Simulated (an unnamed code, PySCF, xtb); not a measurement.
Isomers of CH8Si3. All species are isolated molecules in the gas phase. One relaxed conformer stands for each flexible species; it need not be the lowest. Strings in code marks are SMILES.

Quantity: electronic energy of isomers of CH8Si3 relative to `C1[SiH2][SiH2][SiH2]1`, in kJ/mol. The restricted reference of `[SiH2]=C[SiH2][SiH3]`, `C=[Si]([SiH3])[SiH3]`, `C=[SiH][SiH2][SiH3]`, `[SiH3]/C=[SiH]\[SiH3]`, `C[SiH2][SiH]=[SiH2]`, `C[Si](=[SiH2])[SiH3]`, `C/[SiH]=[SiH]/[SiH3]`, `C/[SiH]=[SiH]\[SiH3]` and `[SiH2]=[SiH]C[SiH3]` is unstable towards unrestricted orbitals.

Level 1: ωB97X-D3(BJ)/def2-TZVP // PBE0-D3(BJ)/def2-TZVP (PySCF)
Level 2: frozen-core MP2/cc-pVTZ // PBE0-D3(BJ)/def2-TZVP (unnamed code)
Level 3: HF/cc-pVTZ // PBE0-D3(BJ)/def2-TZVP (unnamed code)
Level 4: GFN2-xTB (xtb)

```tsv
species	level 1	level 2	level 3	level 4
`C[SiH2][SiH]=[SiH2]` (C–Si–Si–Si torsion 105°)	117.0	101.3	107.5	72.5
`[SiH2]=[SiH]C[SiH3]` (Si–Si–C–Si torsion 71°)	146.2	122.1	132.5	64.2
`[SiH3]/C=[SiH]\[SiH3]`	133.7	112.4	110.4	33.96
`[SiH3][Si@@H]1C[SiH2]1`	91.6	80.5	86.2	77.4
`C=[SiH][SiH2][SiH3]` (C–Si–Si–Si torsion 111°)	144.8	131.3	128.1	79.1
`[SiH2]=C([SiH3])[SiH3]`	116.2	85.2	84.2	12.17
`C/[SiH]=[SiH]/[SiH3]`	116.6	102.8	109.2	68.7
`[SiH2]=C[SiH2][SiH3]` (Si–C–Si–Si torsion 0°)	145.1	123.2	121.6	47.2
`C/[SiH]=[SiH]\[SiH3]`	116.5	103.1	110.3	64.5
`C[Si](=[SiH2])[SiH3]`	119.5	106.7	113.6	66.6
`C=[Si]([SiH3])[SiH3]`	136.2	122.3	120.6	66.3
`C[SiH]1[SiH2][SiH2]1`	60.7	59.4	67.9	120.5
```
